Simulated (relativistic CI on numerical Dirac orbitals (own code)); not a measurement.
## Energy levels of Bh⁵⁷⁺

Computed by Dirac-Coulomb-Breit CI, separate exchange-only KLI orbitals for each configuration, model QED, unscaled Slater integrals (own radial code, finite nucleus).

Configurations in the expansion (outside the closed core [Ar] 3d10): 4s2.4p6.4d10.4f4, 4s2.4p6.4d10.4f3.5s, 4s2.4p5.4d10.4f5, 4s2.4p6.4d10.4f2.5s2, 4s.4p6.4d10.4f5, 4s2.4p6.4d10.4f2.5s.5p, 4s2.4p6.4d10.4f3.5d, 4s2.4p6.4d9.4f3.5s2, 4s2.4p6.4d10.4f2.5p2, 4s2.4p6.4d10.4f3.6s. Levels of other configurations are missing.

The lowest level is 4s2.4p6.4d10.4f4 3H_4, with 40 % of that term; Hund's rules for 4s2.4p6.4d10.4f4 give 5I with J = 4, of which the calculation keeps J, while another term leads.

```
No.     Configuration  Term   J   E (eV)   %  Lifetime (s)   jj configuration (%)
  1  4s2.4p6.4d10.4f4    3H   4    0.000  40                         4f5/2^4 (97)
  2  4s2.4p6.4d10.4f4    3F   2    7.301  39      1.67e+01           4f5/2^4 (99)
  3  4s2.4p6.4d10.4f4    3P   0   23.311  60      7.35e-02           4f5/2^4 (98)
  4  4s2.4p6.4d10.4f4    5I   5   29.180  66      2.24e-06     4f5/2^3 4f7/2 (97)
  5  4s2.4p6.4d10.4f4    5I   4   33.282  36      2.85e-06     4f5/2^3 4f7/2 (96)
  6  4s2.4p6.4d10.4f4    5F   1   35.163  57      4.68e-06     4f5/2^3 4f7/2 (99)
  7  4s2.4p6.4d10.4f4    3K   6   35.651  44      3.93e-04     4f5/2^3 4f7/2 (95)
  8  4s2.4p6.4d10.4f4    3L   7   36.542  38      2.09e-01     4f5/2^3 4f7/2 (97)
  9  4s2.4p6.4d10.4f4    3G   3   37.111  47      6.94e-06     4f5/2^3 4f7/2 (99)
 10  4s2.4p6.4d10.4f4    3M   8   37.144  35      1.20e+00     4f5/2^3 4f7/2 (98)
 11  4s2.4p6.4d10.4f4    5G   2   37.663  39      5.17e-06     4f5/2^3 4f7/2 (99)
 12  4s2.4p6.4d10.4f4    5G   3   38.709  36      2.19e-06     4f5/2^3 4f7/2 (99)
 13  4s2.4p6.4d10.4f4    3P   2   40.394  30      1.40e-05     4f5/2^3 4f7/2 (97)
 14  4s2.4p6.4d10.4f4    3I   5   43.087  24      2.82e-05     4f5/2^3 4f7/2 (97)
 15  4s2.4p6.4d10.4f4    3F   4   47.570  29      4.23e-05     4f5/2^3 4f7/2 (96)
 16  4s2.4p6.4d10.4f4    5D   1   51.099  58      3.31e-06     4f5/2^3 4f7/2 (98)
 17  4s2.4p6.4d10.4f4    3G   4   54.373  21      2.50e-05     4f5/2^3 4f7/2 (89)
 18  4s2.4p6.4d10.4f4    3H   6   54.585  30      1.95e-04     4f5/2^3 4f7/2 (95)
 19  4s2.4p6.4d10.4f4    3G   5   58.431  25      3.19e-05     4f5/2^3 4f7/2 (86)
 20  4s2.4p6.4d10.4f4    3F   3   58.698  27      5.61e-05     4f5/2^3 4f7/2 (90)
 21  4s2.4p6.4d10.4f4    5D   2   58.842  33      2.27e-05     4f5/2^3 4f7/2 (88)
 22  4s2.4p6.4d10.4f4    5I   6   62.275  62      1.22e-06   4f5/2^2 4f7/2^2 (96)
 23  4s2.4p6.4d10.4f4    5I   7   65.907  47      2.32e-06   4f5/2^2 4f7/2^2 (95)
 24  4s2.4p6.4d10.4f4    3M   8   67.437  39      2.57e-06   4f5/2^2 4f7/2^2 (97)
 25  4s2.4p6.4d10.4f4    3H   4   68.576  26      1.21e-06   4f5/2^2 4f7/2^2 (97)
 26  4s2.4p6.4d10.4f4    5I   5   68.833  20      1.60e-06   4f5/2^2 4f7/2^2 (95)
 27  4s2.4p6.4d10.4f4    5F   2   69.770  59      1.50e-06   4f5/2^2 4f7/2^2 (98)
 28  4s2.4p6.4d10.4f4    3G   3   70.286  43      1.62e-06   4f5/2^2 4f7/2^2 (99)
 29  4s2.4p6.4d10.4f4    3P   1   71.651  62      2.26e-06   4f5/2^2 4f7/2^2 (99)
 30  4s2.4p6.4d10.4f4    3M   9   71.964  73      3.53e-06  4f5/2^2 4f7/2^2 (100)
 31  4s2.4p6.4d10.4f4    5S   2   72.051  42      1.83e-06   4f5/2^2 4f7/2^2 (95)
 32  4s2.4p6.4d10.4f4    3L   8   72.663  59      7.23e-06   4f5/2^2 4f7/2^2 (99)
 33  4s2.4p6.4d10.4f4    3F   4   73.483  43      2.59e-06   4f5/2^2 4f7/2^2 (97)
 34  4s2.4p6.4d10.4f4    3P   0   74.469  90      6.28e-06   4f5/2^2 4f7/2^2 (99)
 35  4s2.4p6.4d10.4f4    3I   6   74.693  46      4.08e-06   4f5/2^2 4f7/2^2 (98)
 36  4s2.4p6.4d10.4f4    3H   5   74.703  37      3.37e-06   4f5/2^2 4f7/2^2 (95)
 37  4s2.4p6.4d10.4f4    3F   2   75.117  38      1.60e-06   4f5/2^2 4f7/2^2 (98)
 38  4s2.4p6.4d10.4f4    5G   4   75.787  35      1.59e-06   4f5/2^2 4f7/2^2 (90)
 39  4s2.4p6.4d10.4f4    3I   7   76.133  36      5.31e-06   4f5/2^2 4f7/2^2 (97)
 40  4s2.4p6.4d10.4f4    3D   3   76.264  37      3.57e-06   4f5/2^2 4f7/2^2 (95)
 41  4s2.4p6.4d10.4f4    1I   6   77.247  34      4.94e-06   4f5/2^2 4f7/2^2 (94)
 42  4s2.4p6.4d10.4f4    1N  10   78.599  58      8.55e-04   4f5/2^2 4f7/2^2 (98)
 43  4s2.4p6.4d10.4f4    3H   4   80.543  40      2.72e-06   4f5/2^2 4f7/2^2 (99)
 44  4s2.4p6.4d10.4f4    3H   5   81.312  28      4.33e-06   4f5/2^2 4f7/2^2 (91)
 45  4s2.4p6.4d10.4f4    3K   6   81.616  41      3.19e-06   4f5/2^2 4f7/2^2 (96)
 46  4s2.4p6.4d10.4f4    3H   5   83.392  32      3.90e-06   4f5/2^2 4f7/2^2 (89)
 47  4s2.4p6.4d10.4f4    5D   2   83.464  51      1.86e-06   4f5/2^2 4f7/2^2 (95)
 48  4s2.4p6.4d10.4f4    3G   4   83.896  52      4.37e-06   4f5/2^2 4f7/2^2 (97)
 49  4s2.4p6.4d10.4f4    3F   3   84.246  43      3.35e-06   4f5/2^2 4f7/2^2 (93)
 50  4s2.4p6.4d10.4f4    5D   3   84.557  31      5.08e-06   4f5/2^2 4f7/2^2 (95)
 51  4s2.4p6.4d10.4f4    1L   8   84.911  53      1.49e-05   4f5/2^2 4f7/2^2 (99)
 52  4s2.4p6.4d10.4f4    5D   0   86.559  58      1.13e-06   4f5/2^2 4f7/2^2 (96)
 53  4s2.4p6.4d10.4f4    3K   7   86.672  56      5.41e-06   4f5/2^2 4f7/2^2 (99)
 54  4s2.4p6.4d10.4f4    3H   5   90.148  42      4.15e-06   4f5/2^2 4f7/2^2 (92)
 55  4s2.4p6.4d10.4f4    1I   6   90.695  47      1.55e-05   4f5/2^2 4f7/2^2 (95)
 56  4s2.4p6.4d10.4f4    3G   3   90.821  36      2.50e-06   4f5/2^2 4f7/2^2 (94)
 57  4s2.4p6.4d10.4f4    3G   4   91.941  31      4.81e-06   4f5/2^2 4f7/2^2 (94)
 58  4s2.4p6.4d10.4f4    3P   2   92.591  35      8.24e-06   4f5/2^2 4f7/2^2 (92)
 59  4s2.4p6.4d10.4f4    3P   1   94.439  47      2.18e-06   4f5/2^2 4f7/2^2 (93)
 60  4s2.4p6.4d10.4f4    3K   7   97.614  46      9.59e-07     4f5/2 4f7/2^3 (97)
 61  4s2.4p6.4d10.4f4    3H   4   98.619  38      2.10e-06   4f5/2^2 4f7/2^2 (82)
 62  4s2.4p6.4d10.4f4    5I   8   99.878  47      1.36e-06     4f5/2 4f7/2^3 (95)
 63  4s2.4p6.4d10.4f4    3F   2  100.600  50      1.58e-06   4f5/2^2 4f7/2^2 (80)
 64  4s2.4p6.4d10.4f4    3H   6  102.108  61      3.36e-06   4f5/2^2 4f7/2^2 (75)
 65  4s2.4p6.4d10.4f4    3G   4  105.312  34      1.46e-06     4f5/2 4f7/2^3 (67)
 66  4s2.4p6.4d10.4f4    3L   9  105.321  73      2.29e-06    4f5/2 4f7/2^3 (100)
 67  4s2.4p6.4d10.4f4    5F   5  106.040  25      1.03e-06     4f5/2 4f7/2^3 (96)
 68  4s2.4p6.4d10.4f4    3D   1  106.423  56      1.11e-06     4f5/2 4f7/2^3 (99)
 69  4s2.4p6.4d10.4f4    3F   3  106.753  39      1.30e-06     4f5/2 4f7/2^3 (98)
 70  4s2.4p6.4d10.4f4    3F   2  107.417  36      1.34e-06     4f5/2 4f7/2^3 (86)
```

Energies count from the lowest computed level; lifetimes are radiative, by E1, M1, E2, M2 decay to levels of this space only. Filled j subshells are mostly left out of the jj labels.

The mean weight of the leading LS term, summed over parents, in these 70 levels is 43 %, and that of the leading jj configuration (from the same eigenvectors) 95 %, so jj coupling describes them better and the LS labels are nominal.

At this charge energies of transitions that change n are usually good to better than 1 %, and those within a shell (Δn = 0) to a few per cent.

LS names give the leading component of a level, which can be under half, so a name can repeat, a term be missing and a line seem to break the LS rules.

The run behind this needed 3.2 s (wall time) on one thread (processor not recorded).
